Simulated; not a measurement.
Results of a calculation; reference values are marked as such.
Excited configurations of Cm2+: one electron is placed in a higher orbital outside [Rn] 5f7. The ground configuration is [Rn] 5f8. Code: a radial shooting solver on a logarithmic mesh with Libxc functionals. Model: scalar-relativistic Kohn-Sham, SCAN, spin-polarised, spherical densities, finite nucleus; open shells are filled with parallel spins first (spin-orbit coupling, left out, can overturn this in heavy ions); meta-GGA in the generalised Kohn-Sham scheme; Fermi nuclear charge, rms radius 5.8153 fm. Excitation = E - E(ground); binding = E(ion) - E, where the ion is the core of charge +3; n* = 3/sqrt(2 binding) in atomic units, and the quantum defect is n - n*.

outer orbital	excitation (eV)	binding (eV)	n*	eigenvalue (eV)	<r> (bohr)
6d	1.212	19.455	2.509	-15.320	2.514
6f	12.948	7.719	3.983	-6.170	5.875
7p	6.305	14.362	2.920	-12.295	4.168
7d	11.514	9.153	3.658	-7.684	5.970
7f	15.594	5.073	4.913	-4.231	10.23

The Delta-SCF ionisation energy is 20.667 eV (NIST Atomic Spectra Database: 20.1 eV, semi-empirical). Self-interaction in the functional shifts the binding energies and quantum defects, so they are the method's values and not measured ones. Open shells are spherical and high-spin; term and fine-structure splittings are not resolved. Spin-orbit splitting is averaged out at the scalar-relativistic level.

Timing: 7 timed runs behind this needed 0.32 to 0.38 s of wall time each (median 0.35 s), on one thread (processor not recorded).
